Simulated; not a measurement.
The numbers below are computed, except where a source is named.
Correlation energies from several functionals, in hartree. Species: Si2+ [Ne] 3s2; Rn [Rn]. Code: a radial shooting solver on a logarithmic mesh with Libxc functionals. Model: non-relativistic Kohn-Sham, exchange-only LDA, spin-polarised, spherical densities, point nucleus. Every spin shell is full or empty, so the densities are truly spherical. Functionals are evaluated on that one density, not self-consistently.

| functional | Si2+ | Rn |
|---|---|---|
| PW92 | -0.96657 | -8.9884 |
| Wigner | -0.62316 | -4.6449 |
| Chachiyo | -0.94926 | -8.8918 |
| PBEsol | -0.51259 | -5.9489 |
| LYP | -0.49729 | -4.6673 |
| P86 | -0.49361 | -5.9786 |
| PW91 | -0.47867 | -5.7020 |
| AM05 | -0.87018 | -8.4778 |
| OP (B88) | -0.47839 | -4.5770 |
| TPSS | -0.43663 | -5.3168 |
| revTPSS | -0.44896 | -5.3626 |
| SCAN | -0.43748 | -5.3452 |
| r2SCAN | -0.44127 | -5.3653 |
| B95 | -0.51630 | -6.6031 |
| Tao-Mo | -0.39224 | -5.2000 |

Time and hardware: of two timed runs behind this, the shorter needed 0.16 s of wall time and the longer 0.41 s, on one thread (processor not recorded).
